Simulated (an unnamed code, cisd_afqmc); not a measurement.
Species: C3H5N, charge 0, singlet. C3H5N (SMILES [N+](#[C-])CC).
B3LYP-D3(BJ)/def2-TZVP minimum from the unnamed code:
```
C
H 1 1.0915
H 1 1.0915 2 107.51
N 1 1.4250 2 107.93 3 -116.18
C 4 1.1649 3 150.25 1 -177.39
C 1 1.5245 2 110.81 3 121.22
H 6 1.0897 1 110.68 2 60.22
H 6 1.0897 7 108.47 1 -121.61
H 6 1.0905 7 108.67 8 -117.97
```

Atomisation energy term by term, kcal/mol (programs: unnamed code, cisd_afqmc). Radicals and triplets start from unrestricted determinants; spin-orbit coupling is neglected. Correlated methods leave the cores frozen. Rows without X2C or -DK are non-relativistic. The Monte Carlo rows (phaseless AFQMC, CISD trial, step 0.005/hartree) carry one-sigma bars that omit the constraint's bias. Outlying blocks are dropped, and bars are widened where a walk drifts. Over all cases where full CI ran beside it in this data, AFQMC minus full CI had a median of +0.1 mEh and passed +0.4 mEh in a tenth of the cases. CBS(X,Y): correlation extrapolated as X^-3, Hartree-Fock from the larger set (Q,5: extrapolated as (X+1)exp(-9√X)). A bracket is a step between two methods taken in the basis named. 'core' is core correlation in cc-pwCVTZ, 'X2C' scalar relativity in cc-pVTZ-DK, both at CCSD(T). For partners of very few electrons the exact lower level stands in for a higher one.

```tsv
term	basis	kcal/mol
Hartree-Fock	CBS(cc-pVQZ,cc-pV5Z)	641.38
CCSD correlation	CBS(cc-pVQZ,cc-pV5Z)	227.03
(T)	CBS(cc-pVQZ,cc-pV5Z)	16.13
CCSDT(Q) - CCSD(T)	cc-pVDZ	0.75
core correlation	cc-pwCVTZ	3.74
scalar relativity	X2C, cc-pVTZ-DK	-0.65
minus zero-point energy	B3LYP-D3(BJ)/def2-TZVP, harmonic	-46.36
sum: D0		842.0
```

The step beyond CCSD(T) by other levels: AFQMC/CISD in cc-pVTZ 0.47 ± 0.27 kcal/mol.
